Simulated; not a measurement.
CH6FNOSi2 can be A, `N=C[Si](O)(F)[SiH3]`, or B, `O[Si@@]1([SiH3])N[C@H]1F`.

Calculated with an electronic-structure code (gas phase, PBE0-D4/def2-TZVP geometries, no zero-point term in ΔE). CCSD(T)/CBS adds triple-zeta CCSD(T) − MP2 to the extrapolated MP2 energy (def2 sets, frozen cores). DFT in def2-TZVPP. B3LYP here is the variant with VWN-RPA as its local correlation; programs differ in this. One conformer a species, not always the lowest.

(1) Which isomer does CCSD(T)/CBS put lower? Give the gap. (Best estimate.)

(2) Give E(B) − E(A) in kcal/mol with B2PLYP, ωB97M-V, MP2/def2-TZVPP, CCSD(T)/def2-TZVPP, PBE0-D4, B3LYP, CCSD/def2-TZVPP. (An estimate is asked.)

Largest T1 diagnostic: 0.014.

## Answers

(1) The calculation gave: A, by 49.9 kcal/mol.

(2) The program gave: B2PLYP 49.1, ωB97M-V 46.6, MP2/def2-TZVPP 48.8, CCSD(T)/def2-TZVPP 50.3, PBE0-D4 43.0, B3LYP 48.1, CCSD/def2-TZVPP 50.7. None reverses the order clearly.

From PBE to PBE0 (25 % exact exchange), in def2-TZVPP and without D4, E(B) − E(A) moves by +0.9 kcal/mol. In def2-TZVPP, CCSD(T) changes the Hartree–Fock value by −4.9 kcal/mol (the triples alone add −0.4 kcal/mol) and MP2 changes it by −6.4 kcal/mol.

Wall times of runs on species here (12 atoms): PBE0-D4/def2-TZVPP single point (2 runs), 3 to 3.7 s each; PBE0-D4/def2-TZVP relaxation (2 runs), 32 to 41 s each. They ran on one NVIDIA H100 GPU, with 2 threads of AMD EPYC 7R13. The hosts and some GPUs were shared, so the times are rough. The program was a development build.
